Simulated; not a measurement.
All-electron atom: Lr14+ in [Hg] 5f8 6p0.5 6d0.5 (fractional occupations, a model configuration).

Method: Dirac Kohn-Sham, BLYP, spin-unpolarised, spherical densities, point nucleus; open shells fill j = l - 1/2 first; computed with a radial shooting solver on a logarithmic mesh with Libxc functionals.

Energy parts (hartree):
| part | energy |
|---|---|
| total | -37726.7980 |
| kinetic | 50199.6502 |
| electron-nucleus | -100250.0130 |
| Hartree | 12909.7252 |
| exchange-correlation | -586.1605 |

Orbitals (lengths in bohr, moments of r in powers of bohr; <r^-3> diverges for s and p1/2):
orbital  occ.  eigenvalue (hartree)  <r^-3>  small-component weight
1s1/2       2             -5664.274       -                1.68e-01
2s1/2       2             -1114.536       -                4.06e-02
2p1/2       2             -1077.853       -                4.07e-02
2p3/2       4             -826.1982   53700                3.25e-02
3s1/2       2             -298.3613       -                1.41e-02
3p1/2       2             -281.8852       -                1.41e-02
3p3/2       4             -222.1882   14020                1.16e-02
3d3/2       4             -197.7005    2523                1.15e-02
3d5/2       6             -186.5467    1801                1.10e-02
4s1/2       2             -87.99454       -                5.35e-03
4p1/2       2             -80.37450       -                5.24e-03
4p3/2       4             -63.92896    3942                4.31e-03
4d3/2       4             -52.34099   682.7                4.09e-03
4d5/2       6             -49.48254   471.9                3.88e-03
4f5/2       6             -34.22472   124.3                3.54e-03
4f7/2       8             -33.41527   114.4                3.45e-03
5s1/2       2             -28.00371       -                1.93e-03
5p1/2       2             -24.80081       -                1.82e-03
5p3/2       4             -20.33473    1071                1.47e-03
5d3/2       4             -15.70428   165.2                1.26e-03
5d5/2       6             -15.02495   112.8                1.19e-03
5f5/2       6              -9.62898   21.80                8.49e-04
5f7/2       2              -9.49085   19.93                8.26e-04
6s1/2       2             -11.19318       -                6.37e-04
6p1/2     0.5             -10.00456       -                5.77e-04
6p3/2       0              -8.82467   289.7                4.81e-04
6d3/2     0.5              -7.16732   42.27                3.95e-04
6d5/2       0              -6.99216   29.49                3.80e-04

The highest occupied level is 6d3/2 at -195.03 eV. The configuration is held as typed, so some empty levels lie below it. The density falls to 0.001 e/bohr^3 at r = 2.33 bohr.

The run behind this took 0.21 s on one thread (processor not recorded).
